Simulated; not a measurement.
Someone meant to run SVWN5/aug-cc-pVDZ run with an electronic-structure code on hydrogen bromide (HBr), singlet, at a GFN2-xTB geometry.

Input for the program:
Input:
```yaml
crystal:
  periodic: [false, false, false]
  atoms:
    - {symbol: Br, position_ang: [-0.00000000, -0.00000000, -0.03893503]}
    - {symbol: H, position_ang: [0.00000000, 0.00000000, 1.36272591]}
basis:
  gaussian:
    orbitals: aug-cc-pVDZ
hamiltonian:
  xc: {name: SVWN5}
scf: {max_iter: 200}
```

What the program printed (banner, timings and long lists left out):

```
Error: invalid value for `basis.gaussian`: such a run doesn't read scf.max_iter; remove what it names
```

Question: What went wrong, and how is it mended?

Answer: A plane-wave key was typed in a Gaussian-basis run. The program stops before any SCF cycle: `Error: invalid value for 'basis.gaussian': such a run doesn't read scf.max_iter; remove what it names`. Mend: drop it.
```diff
   xc: {name: SVWN5}
-scf: {max_iter: 200}
```
The mended run converges to -2571.16802 Eh.
